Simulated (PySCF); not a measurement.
All values below come from PBE-D3(BJ)/def2-TZVP // PBE0-D3(BJ)/def2-SVP in PySCF. Gas-phase values, no solvent. Delta-SCF ions had no search for a lower state. 

Reference species (SMILES): `c1ccc2occc2c1` (neutral, multiplicity 1).

- HOMO: -5.55 eV
- vertical ionisation energy (Delta-SCF): 8.17 eV

Changed species: `c1c2C(C)(C)C=Cc2ccc1` (E = C(C)(C); the reference has E = O).

Question: Predict the effect on the HOMO and vertical ionisation energy (Delta-SCF).

Answer: the HOMO goes up by 0.20 eV, to -5.35 eV; the vertical ionisation energy (Delta-SCF) falls by 0.35 eV, to 7.82 eV.
